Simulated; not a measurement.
Zn IV, 27 electrons, occupied as [Ar] 3d8 4d1 (not the ground configuration).

Method: scalar-relativistic Kohn-Sham, PBE, spin-polarised, spherical densities, point nucleus; open shells are filled with parallel spins first; computed with a radial shooting solver on a logarithmic mesh with Libxc functionals.

Energy parts (Ry):
| part | energy |
|---|---|
| total | -3584.16234 |
| kinetic | 3641.57951 |
| electron-nucleus | -8529.60258 |
| Hartree | 1443.47905 |
| exchange-correlation | -139.61832 |

Orbitals (lengths in bohr, moments of r in powers of bohr):
orbital,occ.,eigenvalue (Ry),<r^2>
1s down,1,-704.3279,0.003405
1s up,1,-704.3277,0.003405
2s up,1,-89.43850,0.06040
2s down,1,-89.32811,0.06030
2p up,3,-78.07886,0.04825
2p down,3,-77.99621,0.04815
3s up,1,-13.66218,0.5198
3s down,1,-13.46236,0.5220
3p up,3,-10.26091,0.5697
3p down,3,-10.06380,0.5733
3d up,5,-4.74086,0.7506
3d down,3,-4.54542,0.7681
4d up,1,-1.40383,10.39

The highest occupied level is 4d up at -19.100 eV. The density falls to 0.001 e/bohr^3 at r = 4.00 bohr. Summed over all electrons, <r^2> = 21.33 bohr^2, which gives a Langevin (diamagnetic) susceptibility term of -16.9 x 10^-6 cm^3/mol. Spin moment in Bohr magnetons: 3.

Timing: the calculation behind this took 0.23 s (wall time) on one thread (processor not recorded).
